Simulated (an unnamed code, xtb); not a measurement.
# Isomers of C2H6GeO in order of energy

4 gas-phase structures of C2H6GeO, from a drawn sample of its isomers (lower ones may exist). Each was relaxed with GFN2-xTB; where two conformers were screened, the lower at r2SCAN-D4/def2-SVP is listed:

A. `C1[CH2][GeH2][O]1`, a singlet
B. `C=C[O][GeH3]`, a singlet
C. `[CH3][GeH2][CH]=O`, a singlet
D. `C[C](=O)[GeH3]`, a singlet

**Question.** Which do you expect lowest at r2SCAN-D4/def2-SVP, and how would the others follow?

**Answer.** Calculated order at r2SCAN-D4/def2-SVP: A (0.000), D (0.057), B (0.059), C (0.147) eV. Less than 1 kcal/mol parts D and B, so the order within that pair means little.

Energies above the lowest of each column, in eV; the last columns are at B3LYP-D3(BJ)/def2-SVP geometries:

```tsv
structure	GFN2-xTB	HF/STO-3G	r2SCAN-D4/def2-SVP	B3LYP-D3(BJ)/def2-SVP	CCSD(T)/def2-SVP + ΔMP2/def2-TZVPP
A	0.161	0.000	0.000	0.085	0.000
D	0.594	0.624	0.057	0.011	0.209
B	0.000	0.873	0.059	0.000	0.103
C	1.108	0.483	0.147	0.130	0.198
```

CCSD(T)/def2-SVP + ΔMP2/def2-TZVPP puts A lowest; GFN2-xTB picks B, B3LYP-D3(BJ)/def2-SVP picks B. CCSD(T)/def2-SVP + ΔMP2/def2-TZVPP orders those it was run on as A (0.000), B (0.103), C (0.198), D (0.209) eV. Less than 1 kcal/mol parts C and D, so the order within that pair means little. Flexible structures stand in one conformer each, not always the lowest. The ΔMP2 step shifts differences by up to 0.270 eV, which makes them less sure. ΔMP2 is the change of the MP2 energy from the smaller to the larger basis.

Over these structures GFN2-xTB departs from r2SCAN-D4/def2-SVP by 0.349 eV on average once a common shift is removed. The r2SCAN-D4/def2-SVP energy: about 1.4 s on a shared host (unnamed code).

Hardware for the timed runs behind this: 2 threads of Intel Xeon at 2.7 GHz. The machines were shared, and the unnamed code was a development build.
